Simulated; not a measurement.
Compare A (`C=N[CH](F)[GeH3]`) with its isomer B (`N/C(F)=[CH]/[GeH3]`).

Calculated with an electronic-structure code (gas phase, PBE0-D4/def2-TZVP geometries, no zero-point term in ΔE). CCSD(T)/CBS is the MP2 limit (def2-TZVPP, def2-QZVPP) plus CCSD(T) − MP2 in def2-TZVPP, frozen cores. Functionals use def2-TZVPP. B3LYP here is the variant with VWN-RPA as its local correlation; programs differ in this. For Ge outer-core shells are correlated without core-valence functions, which leaves a few kJ/mol of doubt a bond. Scalar relativity is left out up to krypton. Each species was taken in one conformer, which may not be the lowest.

Question: Which is lower in electronic energy at CCSD(T)/CBS, and by how much? (An estimate is asked.)

Answer: the program gave: B, by 68.6 kJ/mol.

Question: Give E(B) − E(A) in kJ/mol with CCSD/def2-TZVPP, CCSD(T)/def2-TZVPP, B3LYP, PBE-D4, MP2/def2-TZVPP, B2PLYP, PBE0-D4. (Best estimate.)

Answer: Computed: CCSD/def2-TZVPP -68.5, CCSD(T)/def2-TZVPP -67.4, B3LYP -70.3, PBE-D4 -72.2, MP2/def2-TZVPP -76.0, B2PLYP -71.2, PBE0-D4 -79.6. None reverses the order clearly.

Largest T1 diagnostic: 0.012.

From PBE to PBE0 (25 % exact exchange), in def2-TZVPP and without D4, E(B) − E(A) moves by −7.3 kJ/mol.

Wall times of runs on species here (11 atoms): PBE-D4/def2-TZVPP single point (2 runs), 1.4 to 3.1 s each; MP2/def2-QZVPP single point (2 runs), 20 to 36 s each; PBE0-D4/def2-TZVP relaxation (2 runs), 31 to 78 s each; PBE0-D4/def2-TZVP vibrational analysis, 3.4 min. They ran on 4 threads of Arm Neoverse V1 or Intel Xeon 6975P-C. The hosts were shared, and the program was a development build.
